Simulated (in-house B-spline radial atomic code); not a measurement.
# Ra V (Ra4+): [Ne] 3s1 3p6 3d10 4s2 4p6 4d10 4f14 5s2 5p6 5d10 6s2 6p5 (with a hole in an inner shell)

Method: Dirac-Hartree-Fock, average of configuration, Fermi nucleus of rms radius 5.7211 fm. Calculated with a B-spline radial code for spherical atoms.

Effective charges: Z_r = [3n² - l(l+1)]/(2<r>) from the radius, Z_e = n√(-2ε) from the energy, and Slater's rules. Values are occupation-weighted means over j. An effective charge above Z reflects the relativistic contraction of the inner shells.

```json
{"shell": "1s", "electrons": "2", "ε (eV)": "-104820", "<r> (bohr)": "0.01456", "Z_r": "102.99", "Z_e": "87.77", "Slater": "87.70"}
{"shell": "2s", "electrons": "2", "ε (eV)": "-19528", "<r> (bohr)": "0.06045", "Z_r": "99.26", "Z_e": "75.77", "Slater": "83.85"}
{"shell": "2p", "electrons": "6", "ε (eV)": "-16734", "<r> (bohr)": "0.05567", "Z_r": "89.81", "Z_e": "70.14", "Slater": "83.85"}
{"shell": "3s", "electrons": "1", "ε (eV)": "-5004.5", "<r> (bohr)": "0.1571", "Z_r": "85.95", "Z_e": "57.54", "Slater": "77.10"}
{"shell": "3p", "electrons": "6", "ε (eV)": "-4176.2", "<r> (bohr)": "0.1591", "Z_r": "78.56", "Z_e": "52.56", "Slater": "77.10"}
{"shell": "3d", "electrons": "10", "ε (eV)": "-3325.4", "<r> (bohr)": "0.1457", "Z_r": "72.07", "Z_e": "46.90", "Slater": "67.85"}
{"shell": "4s", "electrons": "2", "ε (eV)": "-1313.4", "<r> (bohr)": "0.3409", "Z_r": "70.39", "Z_e": "39.30", "Slater": "61.10"}
{"shell": "4p", "electrons": "6", "ε (eV)": "-1040", "<r> (bohr)": "0.3626", "Z_r": "63.43", "Z_e": "34.97", "Slater": "61.10"}
{"shell": "4d", "electrons": "10", "ε (eV)": "-713.38", "<r> (bohr)": "0.3782", "Z_r": "55.52", "Z_e": "28.96", "Slater": "49.85"}
{"shell": "4f", "electrons": "14", "ε (eV)": "-373.44", "<r> (bohr)": "0.3777", "Z_r": "47.65", "Z_e": "20.96", "Slater": "38.45"}
{"shell": "5s", "electrons": "2", "ε (eV)": "-323.08", "<r> (bohr)": "0.7264", "Z_r": "51.62", "Z_e": "24.36", "Slater": "31.35"}
{"shell": "5p", "electrons": "6", "ε (eV)": "-235.95", "<r> (bohr)": "0.809", "Z_r": "45.12", "Z_e": "20.82", "Slater": "31.35"}
{"shell": "5d", "electrons": "10", "ε (eV)": "-127.34", "<r> (bohr)": "0.9608", "Z_r": "35.91", "Z_e": "15.30", "Slater": "17.85"}
{"shell": "6s", "electrons": "2", "ε (eV)": "-81.674", "<r> (bohr)": "1.608", "Z_r": "33.58", "Z_e": "14.70", "Slater": "11.60"}
{"shell": "6p", "electrons": "5", "ε (eV)": "-58.021", "<r> (bohr)": "1.88", "Z_r": "28.20", "Z_e": "12.39", "Slater": "11.60"}
```

The least bound orbital is 6p3/2 at -55.45 eV, and it is also the most diffuse (<r> = 1.938 bohr). The part-filled 3s shell lies below the filled 6s shell in orbital energy.

Spin-orbit splittings of the orbital energies (j = l + 1/2 above j = l - 1/2 when positive): 2p 3084 eV, 3p 714.4 eV, 3d 147.4 eV, 4p 186.8 eV, 4d 35.28 eV, 4f 9.006 eV, 5p 41.92 eV, 5d 6.324 eV, 6p 7.722 eV.

For the 1s electron the small component carries 11.5 % of the norm, the zero-frequency Breit interaction raises the level by 435.2 eV, self-energy by 293 eV, and vacuum polarisation lowers it by 68.56 eV.

The run behind this needed 1.5 s (wall time) on one thread (processor not recorded).
